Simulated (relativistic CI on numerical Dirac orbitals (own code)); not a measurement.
## Hs XLII: sensitivity of the levels to the model

Base calculation: Dirac-Coulomb-Breit CI, orbitals from a KLI potential per configuration, a model potential for QED, unscaled Slater integrals.

CI space (outside the closed core [Kr] 4d10): 4f¹⁴5s²5p⁵, 4f¹⁴5s5p⁶, 4f¹⁴5s²5p⁴5d, 4f¹⁴5s²5p⁴5f, 4f¹⁴5s5p⁵5d, 4f¹⁴5s²5p⁴5g, 4f¹⁴5s5p⁵5f, 4f¹⁴5s²5p³5d5f, 4f¹⁴5s5p⁵5g, 4f¹⁴5s²5p⁴6s, 4f¹³5s²5p⁶, 4f¹⁴5p⁶5d, 4f¹⁴5s5p⁴5d². Double excitations out of closed p, d and f shells are left out; levels of such configurations are missing from the list, as are those of other unlisted configurations, and high levels can miss mixing partners.

Variants: (1) P86 correlation estimate; (2) QED terms removed. Shifts of the energy above 4f¹⁴5s²5p⁵ ²P°3/2, in eV, for the lowest level and the first level of each name with at least 55 % of one term (blank where a level changes its place among those of its configuration and J or its character, or is not in the variant):

| Level | Base | Δ(1) | Δ(2) |
| --- | --- | --- | --- |
| 4f¹⁴5s²5p⁵ ²P°3/2 | 0.000 | 0.000 | 0.000 |
| 4f¹⁴5s²5p⁴5d ²D3/2 | 160.606 | +0.202 | +0.432 |
| 4f¹⁴5s²5p⁴5d ⁴F9/2 | 184.659 | +0.202 | +0.368 |
| 4f¹⁴5s²5p⁴5d ²P1/2 | 188.311 | +0.201 | +0.379 |
| 4f¹⁴5s²5p⁵ ²P°1/2 | 203.349 | +0.001 | +0.041 |
| 4f¹⁴5s5p⁶ ²S1/2 | 310.504 | +0.113 | +1.439 |
| 4f¹⁴5s²5p⁴5d ⁴D1/2 | 348.015 | +0.202 | +0.476 |
| 4f¹⁴5s²5p⁴5d ²G7/2 | 356.028 | +0.204 | +0.473 |
| 4f¹⁴5s²5p⁴5f ⁴D°1/2 | 386.497 | +0.354 | +0.464 |
| 4f¹⁴5s²5p⁴5d ²G9/2 | 389.781 | +0.203 | +0.409 |
| 4f¹⁴5s²5p⁴5f ⁴G°11/2 | 394.715 | +0.357 | +0.413 |
| 4f¹⁴5s²5p⁴5f ²F°7/2 | 401.882 | +0.356 | +0.421 |
| 4f¹⁴5s5p⁵5d ⁴P°1/2 | 458.743 | +0.281 | +1.967 |
| 4f¹⁴5s5p⁵5d ⁴P°3/2 | 463.492 | +0.281 | +1.957 |

At this charge energies of transitions that change n are usually good to better than 1 %, and those within a shell (Δn = 0) to a few per cent.

Ionisation energy from the two ground configurations alone: base 1618.51 eV; P86 correlation estimate 1620.29 eV.

LS names give the leading component of a level, which can be under half, so a name can repeat, a term be missing and a line seem to break the LS rules.

Time and hardware: 3 timed runs behind this needed 0.98 to 1.2 s of wall time each, on one thread of Arm Neoverse V1. The hosts were shared, so the times are rough.
